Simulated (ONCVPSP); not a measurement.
## iron (Fe): ONCV pseudisation with PW91, fully relativistic reference atom.

ONCVPSP 4.0.1 input, shortened (lines: element, Z, core and valence counts, functional; n l f; lmax; l rc ep ncon nbas qcut; lloc lpopt rc5 dvloc0; l nproj debl; icmod fcfact rcfact), PW91, fully relativistic:

```
  Fe 26.00    5    3  -109134      upf
    1    0    2.00
    2    0    2.00
    2    1    6.00
    3    0    2.00
    3    1    6.00
    3    2    6.00
    4    0    1.75
    4    1    0.25
    2
    0    2.60    0.00    5   10    2.40
    1    2.55    0.00    5    8    3.10
    2    1.70    0.00    4    8   11.10
    2    5    1.70    0.00
    0    2    1.60
    1    1    2.80
    2    0    0.80
    0    0.00    0.00
```

Open shells are filled in proportion to 2j + 1.

All-electron outer shells of the reference configuration (PW91, scalar-relativistic, ld1.x):

```csv
shell,level (eV),outermost node (bohr),outermost maximum (bohr)
3s,-94.49,0.33,0.70
3p,-60.56,0.30,0.72
3d,-8.04,–,0.71
4s,-5.65,1.00,2.38
4p,-1.60,1.10,3.25
```

Results:

```
Cutoffs needed      : 41 Ha and 47 Ha (the cutoffs (Ha) at which the residual kinetic energy of the hardest occupied pseudo-wave falls to 1 and 0.1 mHa per electron)
Ghost test          : ghosts flagged at negative energy: s at -89.9 eV, p3/2 at -54.4 eV, p1/2 at -51.8 eV; no localised positive-energy state flagged; a true bound ghost makes a file unfit for plane-wave use
Configuration tests : 1 of 4 tests not solved or not reliable
```

Generation and tests took about 4.4 s on one core of a shared server CPU.
